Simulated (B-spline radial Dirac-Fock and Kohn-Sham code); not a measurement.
## X-ray emission lines of Lr¹¹⁺

System: lawrencium as Lr¹¹⁺ in the configuration [Rn] 5f6 (tabulated as the ground configuration, which this calculation does not bear out).

Level of theory: ΔSCF Dirac-Fock with Breit, self-energy and vacuum polarisation, finite nucleus, configuration average; a radial finite-basis atomic code. A line energy is the difference of two single-hole energies; the list is a selection of electric-dipole transitions between resolved j subshells. No correlation.

```csv
line,energy (eV),wavelength (Å)
K-P3,152986.9,0.081042
K-P2,152955.9,0.081059
K-O3,152651.5,0.081220
K-O2,152531.1,0.081285
Kβ2',151426.1,0.081878
Kβ2'',150978.6,0.082120
Kβ1,147078.6,0.084298
Kβ3,145467.5,0.085232
Kα1,130594.5,0.094938
Kα2,123850.8,0.10011
L1-P3,30126.4,0.41155
L1-P2,30095.3,0.41197
```
